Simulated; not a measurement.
Consider the cleavage of the Si–Al bond: `[CH3][Al]([Cl])[SiH](O)F` + `NBS` → `O[SiH](F)NBS` + `[CH3][AlH][Cl]`.

Gas-phase electronic energies from the program, PBE0-D4/def2-TZVP geometries. CCSD(T)/CBS is the MP2 limit (def2-TZVPP, def2-QZVPP) plus CCSD(T) − MP2 in def2-TZVPP, frozen cores. DFT in def2-TZVPP. One conformer a species, not always the lowest.

`[CH3][Al]([Cl])[SiH](O)F`:

```xyz
11

C     0.565   -1.426   -1.426
Al    0.379    0.421   -0.849
Cl    0.792    1.948   -2.244
Si   -0.367    1.181    1.383
O    -1.635    0.316    1.972
F     0.897    1.015    2.368
H     1.309   -1.526   -2.221
H    -0.388   -1.790   -1.827
H     0.845   -2.090   -0.604
H    -0.811    2.592    1.487
H    -1.585   -0.640    1.961
```

`NBS`:

Cartesian coordinates in Å:
```
N -1.153 -0.010 -0.244
B 0.142 -0.156 0.243
S 1.523 0.684 -0.584
H -1.397 0.543 -1.048
H -1.939 -0.461 0.191
H 0.343 -0.834 1.205
H 2.481 0.235 0.237
```

`O[SiH](F)NBS`:

Z-matrix (Å, degrees):
```
Si
F 1 1.595
N 1 1.725 2 104.0
O 1 1.622 2 112.0 3 -121.4
H 1 1.469 2 108.0 3 122.4
B 3 1.409 1 125.5 2 -169.0
H 3 1.012 1 116.0 2 14.3
H 4 0.959 1 118.9 2 73.2
S 6 1.807 3 120.4 1 -178.2
H 6 1.194 3 119.7 1 2.0
H 9 1.340 6 96.6 3 -180.0
```

`[CH3][AlH][Cl]`:

Cartesian coordinates in Å:
```
C -0.264 -0.819 -0.375
Al 0.238 0.935 0.280
Cl 1.095 1.116 2.194
H -1.332 -0.848 -0.613
H -0.054 -1.612 0.345
H 0.267 -1.051 -1.304
H 0.050 2.279 -0.526
```

(1) Is it downhill or uphill in electronic energy at CCSD(T)/CBS, and by how much? (Estimate.)

(2) What do these levels give: PBE-D4, r2SCAN-D4, PBE0-D4, ωB97X-V, ωB97M-V, B2PLYP, PBE, r2SCAN, PBE0, MP2/def2-TZVPP, CCSD/def2-TZVPP, SCS-MP2/def2-QZVPP? (Best estimate.)

Largest T1 diagnostic among the species: 0.012.

Results:

(1) The program gave: Downhill: ΔE = -86.5 kJ/mol.

(2) The program gave: PBE-D4 -61.7, r2SCAN-D4 -82.8, PBE0-D4 -71.5, ωB97X-V -82.5, ωB97M-V -90.3, B2PLYP -85.6, PBE -59.9, r2SCAN -82.5, PBE0 -70.2, MP2/def2-TZVPP -95.1, CCSD/def2-TZVPP -90.2, SCS-MP2/def2-QZVPP -93.7 kJ/mol.

From PBE to PBE0 (25 % exact exchange), in def2-TZVPP and without D4, ΔE moves by −10.4 kJ/mol. In def2-TZVPP, CCSD(T) changes the Hartree–Fock value by +12.8 kJ/mol (the triples alone add +1.7 kJ/mol) and MP2 changes it by +6.1 kJ/mol.

Wall-clock times of runs on species here (7 to 11 atoms): PBE-D4/def2-TZVPP single point (4 runs), 2 to 3 s each; r2SCAN-D4/def2-TZVPP single point (4 runs), 3.2 to 5.5 s each; wB97X-V/def2-TZVPP single point (4 runs), 5.5 to 11 s each; wB97M-V/def2-TZVPP single point (4 runs), 7 to 13 s each; CCSD(T)/def2-TZVPP single point (4 runs), 16 s to 3.4 min each; PBE0-D4/def2-TZVP vibrational analysis (3 runs), 53 s to 3 min each. They ran on 2 to 4 threads of Intel Xeon 6975P-C or virtual AMD Turin (where recorded). Some hosts were shared, so the times are rough. The program was a development build.
